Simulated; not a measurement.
Stepwise reaction of `C=COB(O)O` with hydrogen, as a gas-phase model of exchange steps in deposition or etching. ΔE in kJ/mol; ΔG adds harmonic PBE0-D4 terms to CCSD(T)/CBS, at 1 bar.

Computed with an electronic-structure code on PBE0-D4/def2-TZVP structures; ΔE is electronic, products minus reactants. CCSD(T)/CBS is the MP2 limit (def2-TZVPP, def2-QZVPP) plus CCSD(T) − MP2 in def2-TZVPP, frozen cores. This one scheme is used for every species. DFT in def2-TZVPP. B3LYP here is the variant with VWN-RPA as its local correlation; programs differ in this. Each species was taken in one conformer, which may not be the lowest.

```csv
step,reaction,PBE-D4,B3LYP-D4,ωB97M-V,CCSD(T)/CBS,ΔG(500 K)
1,`C=COB(O)O` + H₂ → `C=COBO` + H₂O,108.5,112.9,112.8,107.8,103.5
```

Problem. Give the row of step 2, `C=COBO` + H₂ → `BOC=C` + H₂O. (Estimate.)

Solution. Computed: 
| step | reaction | PBE-D4 | B3LYP-D4 | ωB97M-V | CCSD(T)/CBS | ΔG(500 K) |
| --- | --- | --- | --- | --- | --- | --- |
| 2 | `C=COBO` + H₂ → `BOC=C` + H₂O | 110.5 | 109.9 | 111.4 | 104.8 | 99.6 |

Problem. By hand: ΔE of the 2 steps together at CCSD(T)/CBS.

Solution. (107.8) + (104.8) = 212.6 kJ/mol, or 106.3 kJ/mol a step.

In ΔE the steps differ by no more than 3.0 kJ/mol. All are uphill at CCSD(T)/CBS. ΔG lies between 99.6 and 103.5 kJ/mol a step. PBE-D4 differs from CCSD(T)/CBS by 0.7 to 5.7 kJ/mol a step. Isolated molecules leave out the surface, adducts and barriers. Largest T1 diagnostic: 0.014.

Wall-clock times of runs on species here (2 to 11 atoms): CCSD(T)/def2-QZVPP single point (2 runs), 0.15 to 1.4 s each on 2 threads; PBE0-D4/def2-TZVP vibrational analysis (5 runs), 0.15 s to 2.6 min each on 2 to 4 threads. They ran on Arm Neoverse V1 or Arm Neoverse V2 (where recorded). Some hosts were shared, and the program was a development build.
